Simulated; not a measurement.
Bh, 107 electrons, occupied as [Rn] 5f14 6d5 7s2 (the NIST ground configuration).

Method: non-relativistic Kohn-Sham, exchange-only PBE, spin-polarised, spherical densities, point nucleus; open shells are filled with parallel spins first (spin-orbit coupling, left out, can overturn this in heavy ions); relativity is left out, which matters for an element this heavy; computed with a radial shooting solver on a logarithmic mesh with Libxc functionals.

Energy parts (hartree):
part                   energy
total             -36732.4357
kinetic            36732.4357
electron-nucleus  -87139.7234
Hartree            14226.0207
exchange            -551.1688

Orbitals (lengths in bohr, moments of r in powers of bohr; r(max) is where P^2 peaks):
orbital	occ.	eigenvalue (hartree)	<1/r>	r(max)	<r^2>	<r^4>
1s down	1	-5051.954	106.4	0.009379	0.0002662	1.782e-07
1s up	1	-5051.954	106.4	0.009379	0.0002662	1.782e-07
2s up	1	-903.4841	25.40	0.05054	0.004041	0.00002720
2s down	1	-903.4785	25.40	0.05054	0.004041	0.00002720
2p up	3	-878.5536	25.46	0.03904	0.002955	0.00001671
2p down	3	-878.5493	25.46	0.03904	0.002955	0.00001671
3s up	1	-239.3144	10.14	0.1353	0.02380	0.0008346
3s down	1	-239.3125	10.14	0.1353	0.02380	0.0008346
3p up	3	-226.6979	10.11	0.1264	0.02155	0.0007129
3p down	3	-226.6962	10.11	0.1264	0.02155	0.0007129
3d up	5	-203.1137	10.08	0.09786	0.01607	0.0004406
3d down	5	-203.1105	10.08	0.09786	0.01607	0.0004406
4s up	1	-65.40245	4.732	0.2894	0.1015	0.01446
4s down	1	-65.39932	4.733	0.2895	0.1015	0.01446
4p up	3	-59.26504	4.666	0.2850	0.1003	0.01440
4p down	3	-59.26161	4.666	0.2850	0.1003	0.01440
4d up	5	-47.73883	4.537	0.2709	0.09597	0.01384
4d down	5	-47.73457	4.537	0.2709	0.09597	0.01384
4f up	7	-31.52775	4.350	0.2234	0.08308	0.01158
4f down	7	-31.52377	4.350	0.2234	0.08307	0.01158
5s up	1	-15.06000	2.302	0.5723	0.3957	0.2172
5s down	1	-15.05226	2.301	0.5723	0.3957	0.2170
5p up	3	-12.44694	2.217	0.5827	0.4199	0.2486
5p down	3	-12.43929	2.217	0.5828	0.4198	0.2483
5d up	5	-7.73665	2.031	0.6061	0.4846	0.3462
5d down	5	-7.72816	2.032	0.6062	0.4839	0.3445
6s up	1	-2.20437	0.9898	1.195	1.906	5.200
6s down	1	-2.11449	1.003	1.186	1.868	4.999
5f up	7	-1.88052	1.643	0.6643	0.7331	0.9422
5f down	7	-1.86159	1.651	0.6640	0.7212	0.8998
6p up	3	-1.42279	0.8897	1.287	2.340	8.121
6p down	3	-1.31735	0.9029	1.275	2.293	7.856
6d up	5	-0.28406	0.6307	1.621	4.824	41.97
6d down	0	-0.16411	0.6135	1.604	5.542	64.73
7s up	1	-0.16379	0.3413	3.068	15.29	377.4
7s down	1	-0.11300	0.2970	3.378	20.25	701.4

The highest occupied level is 7s down at -3.075 eV. The configuration is held as typed, so some empty levels lie below it. Summed over all electrons, <r^2> = 98.96 bohr^2, which gives a Langevin (diamagnetic) susceptibility term of -78.4 x 10^-6 cm^3/mol. The spin density at the nucleus is -0.024 e/bohr^3 (1s -0.021, 2s -0.125, 3s -0.172, 4s 0.000, 5s 0.424, 6s -5.807, 7s 5.677). The density falls to 0.001 e/bohr^3 at r = 5.09 bohr.

Run time: the run behind this needed 0.36 s (wall time) on one thread (processor not recorded).
